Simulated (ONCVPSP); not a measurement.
PBE ONCV dataset for Tc (Z = 43), fully relativistic all-electron reference.

* Element: technetium (Tc)
* Generator: ONCVPSP 4.0.1
* Type: optimised norm-conserving Vanderbilt (ONCV)
* Functional: PBE
* Relativity: fully relativistic
* Frozen core: [Kr]
* Valence charge: 7
* Reference configuration: 4d5 5s1.5 5p0.5
* Partial waves: 5s: rc 2.00 bohr, ncon 3, nbas 6, qcut 3.3 1/bohr, 2 projectors, debl 2.9 Ha; 5p: rc 3.10 bohr, ncon 5, nbas 9, qcut 3 1/bohr, 2 projectors, debl 2.8 Ha; 4d: rc 2.40 bohr, ncon 5, nbas 10, qcut 6.9 1/bohr, 2 projectors, debl 1.1 Ha
* Local potential: polynomial inside 1.75 bohr (lpopt 5, dvloc0 2 Ha)
* Core correction: Teter function fitted to the true core (icmod 2), fcfact 0.55

Open shells are filled in proportion to 2j + 1.

All-electron outer shells of the reference configuration (PBE, scalar-relativistic, ld1.x):

```
shell  level (eV)  outermost node (bohr)  outermost maximum (bohr)
   4s      -74.14                   0.50                      0.95
   4p      -46.11                   0.51                      1.03
   4d       -7.38                   0.50                      1.27
   5s       -5.53                   1.28                      2.72
   5p       -1.77                   1.45                      3.63
```

Question: Is a potential produced?

Answer: No. ONCVPSP 4.0.1 stopped with "ERROR pspot: first pseudo wave function has node, program will stop": the optimised pseudo-wave of the first projector has a node, so the radial equation cannot be inverted for a potential. It happened in the s channel.

Run time: the ONCVPSP run behind this lasted 0.52 s of wall time on one thread (processor not recorded).
